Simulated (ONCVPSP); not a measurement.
# gallium: ONCV pseudisation with PBEsol, scalar-relativistic reference atom.

The input file (ONCVPSP 4.0.1):

```
# ATOM AND REFERENCE CONFIGURATION
# atsym  z   nc   nv     iexc    psfile
  Ga 31.00    6    1  -116133      upf
#
#   n    l    f
    1    0    2.00
    2    0    2.00
    2    1    6.00
    3    0    2.00
    3    1    6.00
    3    2   10.00
    4    0    1.00
#
# PSEUDOPOTENTIAL AND OPTIMIZATION
# lmax
    2
#
#   l,   rc,      ep,       ncon, nbas, qcut
    0    1.70    0.00    3    7    4.40
    1    1.85    0.14    4    7    5.00
    2    1.65    0.23    4    7    6.80
#
# LOCAL POTENTIAL
# lloc, lpopt,  rc(5),   dvloc0
    4    5    1.30   -1.00
#
# VANDERBILT-KLEINMAN-BYLANDER PROJECTORs
# l, nproj, debl
    0    2    3.80
    1    2    1.20
    2    1    3.30
#
# MODEL CORE CHARGE
# icmod, fcfact, rcfact
    3    3.75    1.35
#
# LOG DERIVATIVE ANALYSIS
# epsh1, epsh2, depsh
   -2.00    5.00    0.02
#
# OUTPUT GRID
# rlmax, drl
    6.00    0.01
#
# TEST CONFIGURATIONS
# ncnf
    4
# nvcnf
#   n    l    f
    2
    4    0    2.00
    4    1    1.00
#
    1
    4    0    2.00
#
    2
    4    0    2.00
    4    1    0.50
#
    2
    4    0    1.00
    4    1    2.00
#
```

Command:

```bash
oncvpsp.x < Ga.dat > Ga.out
```

The program printed (shortened: citation, most of the input echo, consistency checks and plot data are left out):

```
ONCVPSP  (Optimized Norm-Conservinng Vanderbilt PSeudopotential)
scalar-relativistic version 4.0.1

#   n    l    f        energy (Ha)
    1    0    2.00    -3.7637606E+02
    2    0    2.00    -4.7092232E+01
    2    1    6.00    -4.1103991E+01
    3    0    2.00    -6.1788228E+00
    3    1    6.00    -4.3747456E+00
    3    2   10.00    -1.4474688E+00
    4    0    1.00    -9.5668758E-01

Reference configufation results
  iterations    25
  all-electron total energy (Ha)   -1.94147356D+03

Begin loop to  construct optimized pseudo wave functions
and semi-local pseudopoentials for all angular momenta

   Wellstate for l =  0  n =  7
     eigenvalue =   2.8433
     asymptotic potential =   3.3433
     half-point radius =  3.7623

Calculating optimized projector #   1

 for l=   0

    Fraction of norm inside rc  0.333160
    Optimizing pswf for qcut=   4.39 a_B^-1,  ecut=   9.65 Ha
    Residual kinetic energy error=  1.62D-04 Ha

    Energy error per electron        Cutoff
         Ha          eV             Ha
         0.01000     0.27211        5.63
         0.00100     0.02721        7.99
         0.00010     0.00272       11.40
         0.00001     0.00027       41.18

Calculating optimized projector #   2

 for l=   0

    Fraction of norm inside rc  0.053248
    Optimizing pswf for qcut=   4.39 a_B^-1,  ecut=   9.65 Ha
    Residual kinetic energy error=  1.55D-03 Ha

    Energy error per electron        Cutoff
         Ha          eV             Ha
         0.01000     0.27211        8.19
         0.00100     0.02721       10.01
         0.00010     0.00272       20.61
         0.00001     0.00027       49.26

WARNING wellstate: moderately localized bound state found for n= 4 l=  1
WARNING scattering state with energy  0.05000000
WARNING will be used for the first projector

   Wellstate for l =  1  n =  5
     eigenvalue =   0.0500
     asymptotic potential =   0.5500
     half-point radius =  4.4028

   Wellstate for l =  1  n =  6
     eigenvalue =   1.2500
     asymptotic potential =   1.7500
     half-point radius =  4.0940

Calculating optimized projector #   1

 for l=   1

    Fraction of norm inside rc  0.134163
    Optimizing pswf for qcut=   4.99 a_B^-1,  ecut=  12.44 Ha
    Residual kinetic energy error=  4.29D-05 Ha

    Energy error per electron        Cutoff
         Ha          eV             Ha
         0.01000     0.27211        2.98
         0.00100     0.02721        8.56
         0.00010     0.00272       11.44
         0.00001     0.00027       20.21

Calculating optimized projector #   2

 for l=   1

    Fraction of norm inside rc  0.098217
    Optimizing pswf for qcut=   4.99 a_B^-1,  ecut=  12.44 Ha
    Residual kinetic energy error=  2.97D-04 Ha

    Energy error per electron        Cutoff
         Ha          eV             Ha
         0.01000     0.27211        6.19
         0.00100     0.02721        9.69
         0.00010     0.00272       41.65
         0.00001     0.00027       58.80

   Wellstate for l =  2  n =  5
     eigenvalue =   0.2300
     asymptotic potential =   0.7300
     half-point radius =  5.7895

Calculating optimized projector #   1

 for l=   2

    Fraction of norm inside rc  0.053298
    Optimizing pswf for qcut=   6.80 a_B^-1,  ecut=  23.14 Ha
    Residual kinetic energy error=  1.63D-03 Ha

    Energy error per electron        Cutoff
         Ha          eV             Ha
         0.01000     0.27211       18.05
         0.00100     0.02721       28.43
         0.00010     0.00272       61.60
         0.00001     0.00027       86.12

Construct Vanderbilt / Kleinmman-Bylander projectors

B matrix Hermiticity error, ll=   0
   1   2    1.8469E-04

  Orthonormal projector coefficients  8.5686E+00  8.7693E-01

B matrix Hermiticity error, ll=   1
   1   2    4.2193E-05

  Orthonormal projector coefficients  5.3674E+00  9.2486E-01

Model core correction analysis
  based on d2Exc/dn_idn_j

d2excae - all-electron derivatives

   -5.667389D-02

d2excps - pseudofunction derivatives with no core correction

   -9.737936D-02

rms 2nd derivative error    4.070548E-02

rmatch, rhocmatch    1.9699    0.1516

Teter function model core charge with specified parameters

d2excps - pseudofunction derivatives with core correction

   -6.771861D-02

rms 2nd derivative error    1.104472E-02

Pseudoatom total energy   -1.142794

Diagnostic tests using Vanderbilt-Kleinman-Bylander pseudopotentials
  1 or more projectors used as specified by nproj input data

   l    rcore       rmatch      e in        delta e   norm test  slope test

   0   1.7064872   1.7582998  -0.9566876   0.0000075   1.0000290   0.9989785
   0   1.7064872   1.7582998   2.8433124  -0.0000557   0.9999777   0.9999777

   1   1.8555589   1.9118977   0.0500000   0.0000056   1.0001112   1.0001112
   1   1.8555589   1.9118977   1.2500000   0.0000030   1.0002045   1.0002045

   2   1.6562013   1.7064872   0.2300000   0.0000197   1.0000074   1.0000074

 Testing for bound ghosts
   n   l    E NL Schr. Eq   E Basis Diag.   E Cutoff

   1   0       -0.956680       -0.952811     64.00

   2   1       -0.649070       -0.640735     64.60

   3   2       -0.303315       -0.175317     65.79

 Testing for highly-localized positive-energy ghosts
       l    <radius>/rc     E Basis Diag.   E Cutoff

       0        0.237971        2.272055     64.00  WARNING - GHOST(+)

Test configuration 0

   n   l     f        eae           eps        diff
   1   0  2.0000 -376.37605627
   2   0  2.0000  -47.09223196
   2   1  6.0000  -41.10399110
   3   0  2.0000   -6.17882276
   3   1  6.0000   -4.37474556
   3   2 10.0000   -1.44746884
   4   0  1.0000   -0.95668758   -0.95668005    7.53D-06

    Total energies and differences
      AE_ref= -1.94147356D+03  AE_tst= -1.94147356D+03  dif=  0.00D+00
      PS_ref= -1.14279372D+00  PS_tst= -1.14279372D+00  dif=  0.00D+00
      PSP excitation error=  0.00D+00

Test configuration 1

   n   l     f        eae           eps        diff
   1   0  2.0000 -375.61965393
   2   0  2.0000  -46.34864928
   2   1  6.0000  -40.35920948
   3   0  2.0000   -5.43072042
   3   1  6.0000   -3.62649692
   3   2 10.0000   -0.70419174
   4   0  2.0000   -0.32937413   -0.32481084    4.56D-03
   4   1  1.0000   -0.09447944   -0.09245871    2.02D-03

    Total energies and differences
      AE_ref= -1.94147356D+03  AE_tst= -1.94245904D+03  dif= -9.85D-01
      PS_ref= -1.14279372D+00  PS_tst= -2.12276626D+00  dif= -9.80D-01
      PSP excitation error= -5.51D-03

Test configuration 2

   n   l     f        eae           eps        diff
   1   0  2.0000 -375.92733777
   2   0  2.0000  -46.65355864
   2   1  6.0000  -40.66447422
   3   0  2.0000   -5.73608184
   3   1  6.0000   -3.93199529
   3   2 10.0000   -1.00907077
   4   0  2.0000   -0.60131681   -0.59635774    4.96D-03

    Total energies and differences
      AE_ref= -1.94147356D+03  AE_tst= -1.94225032D+03  dif= -7.77D-01
      PS_ref= -1.14279372D+00  PS_tst= -1.91706787D+00  dif= -7.74D-01
      PSP excitation error= -2.48D-03

Test configuration 3

   n   l     f        eae           eps        diff
   1   0  2.0000 -375.76202856
   2   0  2.0000  -46.49009673
   2   1  6.0000  -40.50078163
   3   0  2.0000   -5.57232879
   3   1  6.0000   -3.76816382
   3   2 10.0000   -0.84569045
   4   0  2.0000   -0.45774685   -0.45240751    5.34D-03
   4   1  0.5000   -0.20636738   -0.20314807    3.22D-03

    Total energies and differences
      AE_ref= -1.94147356D+03  AE_tst= -1.94238455D+03  dif= -9.11D-01
      PS_ref= -1.14279372D+00  PS_tst= -2.04960771D+00  dif= -9.07D-01
      PSP excitation error= -4.18D-03

Test configuration 4

   n   l     f        eae           eps        diff
   1   0  2.0000 -375.69131637
   2   0  2.0000  -46.41694769
   2   1  6.0000  -40.42762918
   3   0  2.0000   -5.50202934
   3   1  6.0000   -3.69775397
   3   2 10.0000   -0.77342685
   4   0  1.0000   -0.36960342   -0.36616030    3.44D-03
   4   1  2.0000   -0.12327545   -0.12168069    1.59D-03

    Total energies and differences
      AE_ref= -1.94147356D+03  AE_tst= -1.94221829D+03  dif= -7.45D-01
      PS_ref= -1.14279372D+00  PS_tst= -1.88414926D+00  dif= -7.41D-01
      PSP excitation error= -3.37D-03
```

The run took about 2.8 s on one core of a shared server CPU.
